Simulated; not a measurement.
Input (B3LYP-D3(BJ)/def2-TZVP):

Input:
```yaml
crystal:
  periodic: [false, false, false]
  atoms:
    - {symbol: Ga, position_ang: [-0.01456596, 0.00141420, -0.01492531]}
    - {symbol: I, position_ang: [-0.21573846, 1.95156835, -1.57308573]}
    - {symbol: I, position_ang: [0.18647871, -1.94878673, 1.54328799]}
basis:
  gaussian:
    orbitals: def2-TZVP
hamiltonian:
  xc: b3lyp
  dispersion: d3bj
total_charge: 1
relax: {f_tol: 0.002, max_steps: 150}
```

Output:

```
Functional definition: B3LYP
integrals: 0.08 GiB planned
1225 factors; their error is unknown
mean field: 0.72 GiB planned
mean field evaluation 1: about -68578.8178 eV, gradient 3.1e1 eV
mean field evaluation 2: about -68574.8919 eV, gradient 5.5e1 eV
mean field evaluation 4: about -68580.7605 eV, gradient 9.8e-1 eV
mean field evaluation 8: about -68581.3488 eV, gradient 9.2e-2 eV
mean field evaluation 16: about -68581.3488 eV, gradient 2.6e-5 eV
mean field -68581.34881144 eV, -2520.3180827126 hartree, gradient 2.6e-5 eV, S^2 0.000000; 0 other end points of the search recorded, 0 dependent functions left out
the calculation of the forces begins
reference -68581.34902479 eV, -2520.3180905532 hartree; 40, 40 occupied and 108, 108 virtual orbitals, 1225 factors
relax step   1: F+E_penalty+E_count = -68581.54970038 eV  Δ(F+E_penalty+E_count) = +0.000e0 eV  max|allowed force component| = 9.498e-1 eV/Å  Δτ_max = 0.0000 Å  (28 SCF iters, accepted)
these checks for a lower state are left out or cut short: starts, cluster_reference, orbital_swaps, neighbouring_geometries, increment
integrals: 0.08 GiB planned
1225 factors; their error is unknown
mean field: 0.74 GiB planned
mean field -68581.43855688 eV, -2520.3213807967 hartree, gradient 1.0e-5 eV, S^2 0.000000; 0 other end points of the search recorded, 0 dependent functions left out
the calculation of the forces begins
reference -68581.43876701 eV, -2520.3213885189 hartree; 40, 40 occupied and 108, 108 virtual orbitals, 1225 factors
relax step   2: F+E_penalty+E_count = -68581.65389004 eV  Δ(F+E_penalty+E_count) = -1.042e-1 eV  max|allowed force component| = 7.169e-1 eV/Å  Δτ_max = 0.1771 Å  (37 SCF iters, accepted)
these checks for a lower state are left out or cut short: starts, cluster_reference, orbital_swaps, neighbouring_geometries, increment
integrals: 0.08 GiB planned
1225 factors; their error is unknown
mean field: 0.73 GiB planned
mean field evaluation 32: about -68581.4964 eV, gradient 2.2e-5 eV
mean field -68581.49636102 eV, -2520.3235050595 hartree, gradient 2.2e-5 eV, S^2 0.000000; 0 other end points of the search recorded, 0 dependent functions left out
the calculation of the forces begins
reference -68581.49657220 eV, -2520.3235128202 hartree; 40, 40 occupied and 108, 108 virtual orbitals, 1225 factors
relax step   3: F+E_penalty+E_count = -68581.70642196 eV  Δ(F+E_penalty+E_count) = -5.253e-2 eV  max|allowed force component| = 2.296e-3 eV/Å  Δτ_max = 0.0599 Å  (32 SCF iters, accepted)
these checks for a lower state are left out or cut short: starts, cluster_reference, orbital_swaps, neighbouring_geometries, increment
integrals: 0.08 GiB planned
1225 factors; their error is unknown
mean field: 0.73 GiB planned
mean field -68581.49634364 eV, -2520.3235044208 hartree, gradient 1.1e-5 eV, S^2 0.000000; 0 other end points of the search recorded, 0 dependent functions left out
the calculation of the forces begins
reference -68581.49655481 eV, -2520.3235121814 hartree; 40, 40 occupied and 108, 108 virtual orbitals, 1225 factors
relax step   4: F+E_penalty+E_count = -68581.70642260 eV  Δ(F+E_penalty+E_count) = -6.336e-7 eV  max|allowed force component| = 4.842e-5 eV/Å  Δτ_max = 0.0002 Å  (33 SCF iters, accepted)
integrals: 0.08 GiB planned
1225 factors; their error is unknown
mean field: 0.73 GiB planned
mean field -68581.49634364 eV, -2520.3235044208 hartree, gradient 1.1e-5 eV, S^2 0.000000; 1 other end points of the search recorded, 0 dependent functions left out
the calculation of the forces begins
reference -68581.49655481 eV, -2520.3235121814 hartree; 40, 40 occupied and 108, 108 virtual orbitals, 1225 factors
Total energy: -68581.70663377 eV, -2520.3312324408 hartree
Atom 0 at    -0.014601     0.001399    -0.014908 Å, force    -0.000010     0.000004    -0.000002 eV/Å
Atom 1 at    -0.206288     1.860108    -1.500011 Å, force     0.000010    -0.000048     0.000038 eV/Å
Atom 2 at     0.177064    -1.857311     1.470197 Å, force     0.000000     0.000045    -0.000036 eV/Å
Dipole moment:     0.000004    -0.000000    -0.000000 e Å
```
